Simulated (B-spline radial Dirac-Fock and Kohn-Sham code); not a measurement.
**Binding energies of Cf²⁴⁺**

System: Cf²⁴⁺ in the configuration [Xe] 4f14 5d6; nuclear rms radius 5.8435 fm (A = 251).

These are calculated numbers from a radial atomic solver; the model is ΔSCF Dirac-Fock with Breit, self-energy and vacuum polarisation, finite nucleus, configuration average. Correlation and solid-state effects are left out. Energies are counted from the vacuum level.

All terms are in eV, carry their sign (relaxation lowers the binding energy) and add up to the binding energy; ⟨r⟩ is the mean radius of the orbital in the initial state.

| subshell | −ε (Koopmans) | relaxation | Breit | self-energy | vacuum polarisation | binding energy | ⟨r⟩ (bohr) |
| --- | --- | --- | --- | --- | --- | --- | --- |
| K (1s) | 136577.5 | -98.81 | -600.23 | -443.75 | 122.10 | 135556.8 | 0.012 |
| L1 (2s) | 26827.8 | -54.41 | -77.28 | -75.92 | 20.38 | 26640.5 | 0.051 |
| L2 (2p1/2) | 25923.8 | -60.73 | -127.90 | -9.21 | 3.03 | 25729.0 | 0.041 |
| L3 (2p3/2) | 20652.3 | -53.28 | -64.72 | -7.09 | -0.58 | 20526.7 | 0.052 |
| M1 (3s) | 7440.1 | -26.61 | -15.90 | -17.87 | 4.83 | 7384.5 | 0.133 |
| M2 (3p1/2) | 7027.7 | -28.35 | -26.56 | -2.65 | 0.80 | 6970.9 | 0.125 |
| M3 (3p3/2) | 5780.3 | -24.41 | -12.63 | -1.94 | -0.18 | 5741.1 | 0.145 |
| M4 (3d3/2) | 5141.4 | -28.26 | -11.54 | 1.06 | -0.21 | 5102.4 | 0.124 |
| M5 (3d5/2) | 4899.7 | -26.99 | -7.72 | 0.46 | -0.19 | 4865.3 | 0.130 |
| N1 (4s) | 2437.7 | -8.45 | -3.98 | -4.91 | 1.34 | 2421.7 | 0.288 |
| N2 (4p1/2) | 2246.6 | -8.69 | -6.67 | -0.64 | 0.21 | 2230.9 | 0.285 |
| N3 (4p3/2) | 1904.7 | -6.91 | -2.81 | -0.46 | -0.06 | 1894.4 | 0.321 |
| N4 (4d3/2) | 1602.9 | -7.41 | -2.24 | 0.32 | -0.06 | 1593.5 | 0.315 |
| N5 (4d5/2) | 1540.9 | -6.89 | -1.28 | 0.17 | -0.06 | 1532.8 | 0.326 |
| N6 (4f5/2) | 1144.4 | -7.86 | -0.37 | 0.30 | -0.05 | 1136.4 | 0.309 |
| N7 (4f7/2) | 1127.5 | -7.59 | 0.07 | 0.23 | -0.05 | 1120.2 | 0.314 |
| O1 (5s) | 986.6 | -1.35 | -1.15 | -1.40 | 0.38 | 983.0 | 0.574 |
| O2 (5p1/2) | 902.0 | -1.33 | -1.82 | -0.17 | 0.06 | 898.7 | 0.587 |
| O3 (5p3/2) | 805.4 | -0.99 | -0.75 | -0.12 | -0.02 | 803.5 | 0.648 |
| O4,5 (5d) | 670.0 | -0.84 | -0.38 | 0.07 | -0.02 | 668.9 | 0.700 |

For the deepest level, K (1s), the Breit terms make up -0.443 % of the binding energy, QED -0.237 % and orbital relaxation -0.073 %.

Spin-orbit splittings: 2p 5202.3 eV, 3p 1229.8 eV, 3d 237.1 eV, 4p 336.4 eV, 4d 60.68 eV, 4f 16.25 eV, 5p 95.23 eV.

Going to the tabulated ground configuration of the next ion removes an electron from O4,5 (5d), computed at 668.9 eV. NIST lists 662 ± 4 eV as the ionisation energy of this species (theoretical), -6.87 eV from the computed value. Where a p, d or f shell is open in either ion the computed value averages over both j values and all terms, while the table refers to the lowest levels; that difference holds spin-orbit splitting (largest in heavy or highly charged ions), term energies where several electrons share open shells, and correlation, and it can reach 10 % or more.
